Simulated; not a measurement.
Problem. Charge is removed step by step from the 3p3/2 level of the lanthanum ion La39+, starting from [Ne] 3s2 3p(1/2: 2, 3/2: 4). All-electron calculation, Dirac Kohn-Sham, PBE, spin-unpolarised, spherical densities, point nucleus. Program: a radial shooting solver on a logarithmic mesh with Libxc functionals. At the starting occupation the eigenvalue is -2910.2 eV. Estimate the energy to remove one whole electron from this level, the eigenvalue at the end, and how far E(n) bends from a straight line.

Solution. Delta-SCF 2954.8 eV; final eigenvalue -2999.5 eV; the deviation from the straight line is -11.169 eV at 0.5 electron removed, the largest on the grid computed. Slater's transition state (half an electron removed) gives 2954.8 eV. Integrating minus the eigenvalue over the occupation (Janak's theorem) gives 2954.8 eV. The mean slope of the eigenvalue, de/dn, is 89.4 eV per electron. Ionisation energy of La39+ in the NIST Atomic Spectra Database: 2950 eV (theoretical).

Beside tabulated values, note that spin-unpolarised runs miss the spin-polarisation part of the exchange energy of open shells.

Time and hardware: 5 timed runs behind this took 0.05 s of wall time each, on one thread (processor not recorded).
